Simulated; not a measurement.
Input (CCSD(T)/aug-cc-pVDZ):

Input:
```yaml
crystal:
  periodic: [false, false, false]
  atoms:
    - {symbol: C, position_ang: [-1.82218750, 0.24307566, 0.10819606]}
    - {symbol: C, position_ang: [-1.22213645, -1.16267384, 0.15283287]}
    - {symbol: C, position_ang: [0.22796139, -1.14022406, 0.63853621]}
    - {symbol: C, position_ang: [1.09470982, -0.20930879, -0.23353200]}
    - {symbol: C, position_ang: [0.48895875, 1.20890343, -0.24346996]}
    - {symbol: C, position_ang: [-0.96090815, 1.18853225, -0.72995374]}
    - {symbol: N, position_ang: [2.46339981, -0.19749596, 0.20294376]}
    - {symbol: H, position_ang: [-1.89684243, 0.63460341, 1.12889625]}
    - {symbol: H, position_ang: [-2.83967731, 0.20734390, -0.28806036]}
    - {symbol: H, position_ang: [-1.81744792, -1.80990813, 0.80134072]}
    - {symbol: H, position_ang: [-1.25937142, -1.60508446, -0.84826751]}
    - {symbol: H, position_ang: [0.65412765, -2.14503826, 0.63058421]}
    - {symbol: H, position_ang: [0.26551232, -0.78226306, 1.67391782]}
    - {symbol: H, position_ang: [1.07646839, -0.59284934, -1.26044841]}
    - {symbol: H, position_ang: [0.53163708, 1.61301407, 0.77458425]}
    - {symbol: H, position_ang: [1.09902353, 1.85928252, -0.87288278]}
    - {symbol: H, position_ang: [-0.98452659, 0.86867832, -1.77706939]}
    - {symbol: H, position_ang: [-1.37186149, 2.20062802, -0.70445990]}
    - {symbol: H, position_ang: [2.46077235, 0.16423681, 1.16560215]}
basis:
  gaussian:
    orbitals: aug-cc-pVDZ
magnetization: {spin_polarized: true, initial_magnetization: 1}
correlation: {method: ccsd_t, electrons: outside_noble_gas}
output: {forces: true}
```

End of the output:

```
mean field -7854.52492481 eV, -288.6484669985 hartree, gradient 6.8e-6 eV, S^2 0.761621; 1 other end points of the search recorded, 0 dependent functions left out
determinant -7854.52492481 eV, -288.6484669985 hartree, with singles and doubles -7884.73125175 eV, -289.7585290389 hartree
determinant -7852.39064253 eV, -288.5700335713 hartree, with singles and doubles -7882.68788237 eV, -289.6834365994 hartree
7 core orbitals not correlated
reference -7854.52492481 eV, -288.6484669985 hartree; 21, 20 occupied and 241, 242 virtual orbitals, 2666 factors
densities: 43.08 GiB planned
second order -27.83687132 eV of doubles, -0.00000000 eV of singles
coupled cluster: 30.27 GiB planned
cycle   1  -30.08256221 eV  change    -1.1e0 eV  update   3.8e-2
cycle   2  -30.13360883 eV  change   -5.1e-2 eV  update   8.6e-3
cycle   3  -30.13774940 eV  change   -4.1e-3 eV  update   4.8e-3
cycle   4  -30.13821885 eV  change   -4.7e-4 eV  update   1.6e-3
cycle   5  -30.13866080 eV  change   -4.4e-4 eV  update   7.1e-4
cycle   6  -30.13895278 eV  change   -2.9e-4 eV  update   3.3e-4
cycle   7  -30.13912657 eV  change   -1.7e-4 eV  update   1.4e-4
cycle   8  -30.13922384 eV  change   -9.7e-5 eV  update   5.9e-5
cycle   9  -30.13923371 eV  change   -9.9e-6 eV  update   2.5e-5
cycle  10  -30.13922579 eV  change    7.9e-6 eV  update   1.1e-5
cycle  11  -30.13922584 eV  change   -4.4e-8 eV  update   4.9e-6
cycle  12  -30.13922616 eV  change   -3.2e-7 eV  update   2.1e-6
cycle  13  -30.13922656 eV  change   -4.0e-7 eV  update   8.8e-7
perturbative correction -1.07213858 eV, -0.0394003661 hartree
the calculation of the forces begins
1.29 GiB of device memory are held for the factors and their scratch space
Total energy: -7885.73628995 eV, -289.7954635116 hartree
Atom 0 at    -1.822188     0.243076     0.108196 Å, force     0.073832    -0.000855     0.019571 eV/Å
Atom 1 at    -1.222136    -1.162674     0.152833 Å, force     0.027402     0.044376    -0.030629 eV/Å
Atom 2 at     0.227961    -1.140224     0.638536 Å, force     0.033103     0.125751    -0.066111 eV/Å
Atom 3 at     1.094710    -0.209309    -0.233532 Å, force    -0.396038     0.037910    -0.016225 eV/Å
Atom 4 at     0.488959     1.208903    -0.243470 Å, force     0.003383    -0.141741     0.034322 eV/Å
Atom 5 at    -0.960908     1.188532    -0.729954 Å, force     0.016050    -0.057800     0.007735 eV/Å
Atom 6 at     2.463400    -0.197496     0.202944 Å, force     0.696043    -0.152433    -0.200021 eV/Å
Atom 7 at    -1.896842     0.634603     1.128896 Å, force    -0.014932     0.174765     0.461049 eV/Å
Atom 8 at    -2.839677     0.207344    -0.288060 Å, force    -0.448412    -0.020391    -0.186999 eV/Å
Atom 9 at    -1.817448    -1.809908     0.801341 Å, force    -0.263403    -0.281371     0.294967 eV/Å
Atom 10 at    -1.259371    -1.605084    -0.848268 Å, force    -0.005633    -0.188073    -0.458564 eV/Å
Atom 11 at     0.654128    -2.145038     0.630584 Å, force     0.197286    -0.467846    -0.013785 eV/Å
Atom 12 at     0.265512    -0.782263     1.673918 Å, force     0.014057     0.185229     0.467478 eV/Å
Atom 13 at     1.076468    -0.592849    -1.260448 Å, force    -0.004612    -0.163761    -0.437525 eV/Å
Atom 14 at     0.531637     1.613014     0.774584 Å, force     0.011885     0.165683     0.474816 eV/Å
Atom 15 at     1.099024     1.859283    -0.872883 Å, force     0.282205     0.296474    -0.300757 eV/Å
Atom 16 at    -0.984527     0.868678    -1.777069 Å, force    -0.002449    -0.159415    -0.469324 eV/Å
Atom 17 at    -1.371861     2.200628    -0.704460 Å, force    -0.182215     0.449365     0.020603 eV/Å
Atom 18 at     2.460772     0.164237     1.165602 Å, force    -0.037553     0.154132     0.399402 eV/Å
Dipole moment:    -0.434873     0.100206     0.138203 e Å
```

It need not be the lowest isomer of its formula.
